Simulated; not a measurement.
## A series of barriers

Four-centre ligand exchange: in every member these bonds form or tighten: As–Si, H–H; these break or loosen: As–H, H–Si. Only the spectator groups change.

Gas-phase electronic energies, without zero-point energy, by CCSD(T) at an estimated basis limit (MP2 extrapolated from triple and quadruple zeta, plus CCSD(T) − MP2 in triple zeta); the program, def2-TZVPP and QZVPP, frozen cores, on PBE0-D4/def2-TZVP structures. Extrapolation: Hartree–Fock as exp(−7.88 √X), correlation as X^−2.97. All energies, in kcal/mol, count from the separated reactants, without counterpoise correction; the start and end structures are the complexes reached by relaxing down from the saddle, and deeper ones may exist. Brackets give SMILES, or, where every atom is bracketed, only which atoms are joined. Steps whose reference was doubtful or whose search ended elsewhere are left out.

| reactants | products | start structure | saddle | end structure | saddle by PBE0-D4/TZ |
| --- | --- | --- | --- | --- | --- |
| CH₆Si ([CH3][SiH3]) + AsH₃ | CH₇AsSi ([CH3][SiH2][AsH2]) + H₂ | -1.77 | 59.56 | -3.62 | 53.33 |
| Si₂H₆ ([SiH3][SiH3]) + AsH₃ | Si₂AsH₇ ([SiH3][SiH2][AsH2]) + H₂ | -1.31 | 58.71 | -4.03 | 52.17 |
| CH₆OSi ([CH3][O][SiH3]) + AsH₃ | CH₇AsOSi ([CH3][O][SiH2][AsH2]) + H₂ | -1.75 | 56.42 | -4.16 | 49.64 |
| C₂H₈Si (C[SiH2]C) + AsH₃ | C₂H₉AsSi ([CH3][SiH]([CH3])[AsH2]) + H₂ | -1.83 | ? | -4.24 | 53.46 |

Task: What is the height of the saddle for C₂H₈Si (C[SiH2]C) + AsH₃? (An estimate is asked for; the value comes from the calculation.)

Result: The calculation gives: 59.42 kcal/mol relative to the separated reactants, between the members at 58.71 and 59.56; above its start structure the barrier is 59.42 − (-1.83) ≈ 61.25 kcal/mol.

Task: How do the PBE0-D4 saddles lie against the coupled-cluster estimate?

Result: All lower, by 5.96 to 6.78 kcal/mol.

No T1 diagnostic of these runs exceeds 0.013. The filled d shells of As are correlated in sets not built for that, so values that involve them are less sure.

For scale, one of the runs: CCSD(T)/def2-TZVPP, 306 basis functions, launched by `dft run in.yaml --threads 8 --pin off --events-out ev --progress --plain --max-ram 19148MiB`. Time: 4.6 min of wall clock on 8 CPU threads of an Intel Xeon; the host was shared. Peak host memory: 10 GiB.
